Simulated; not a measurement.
The numbers below are computed, except where a source is named.
Dy2+, 64 electrons, occupied as [Xe] 4f9.75 5d0.25 (fractional occupations, a model configuration).

Code: a radial shooting solver on a logarithmic mesh with Libxc functionals. Model: Dirac Kohn-Sham, B86b exchange with PBE correlation, spin-unpolarised, spherical densities, finite nucleus; open shells fill j = l - 1/2 first; Fermi nuclear charge, rms radius 5.2218 fm.

Energy parts (hartree):
| part | energy |
|---|---|
| total | -12167.5513 |
| kinetic | 13344.7611 |
| electron-nucleus | -29964.1100 |
| Hartree | 4716.9186 |
| exchange-correlation | -265.1209 |

Orbitals (lengths in bohr, moments of r in powers of bohr; r(max) is where P^2 peaks):
orbital  occ.  eigenvalue (hartree)   r(max)       <r^4>   <1/r>
1s1/2       2             -1970.164  0.01337   9.917e-07   74.56
2s1/2       2             -328.3776  0.07621   0.0001553   17.86
2p1/2       2             -312.3566  0.05740  0.00009554   17.84
2p3/2       4             -282.9445  0.06342   0.0001279   15.62
3s1/2       2             -73.53386   0.2156    0.005957   6.525
3p1/2       2             -66.53904   0.2030    0.005380   6.441
3p3/2       4             -60.43111   0.2157    0.006688   5.877
3d3/2       4             -48.40079   0.1709    0.004769   5.758
3d5/2       6             -47.06718   0.1744    0.005100   5.619
4s1/2       2             -15.00220   0.4944      0.1464   2.727
4p1/2       2             -12.24169   0.4977      0.1656   2.619
4p3/2       4             -10.87691   0.5246      0.2062   2.426
4d3/2       4              -6.32980   0.5297      0.2922   2.205
4d5/2       6              -6.08258   0.5385      0.3139   2.157
5s1/2       2              -2.34509    1.157       5.344   1.027
5p1/2       2              -1.59858    1.264       9.085  0.9031
5p3/2       4              -1.42281    1.346       11.90  0.8354
4f5/2       6              -0.69353   0.5357       2.860   1.583
4f7/2    3.75              -0.66070   0.5409       3.186   1.559
5d3/2    0.25              -0.51978    1.879       82.43  0.5340
5d5/2       0              -0.50716    1.924       89.77  0.5209

The highest occupied level is 5d3/2 at -14.144 eV. The density falls to 0.001 e/bohr^3 at r = 3.47 bohr.

Cost: the run behind this took 0.18 s (wall time) on one thread (processor not recorded).
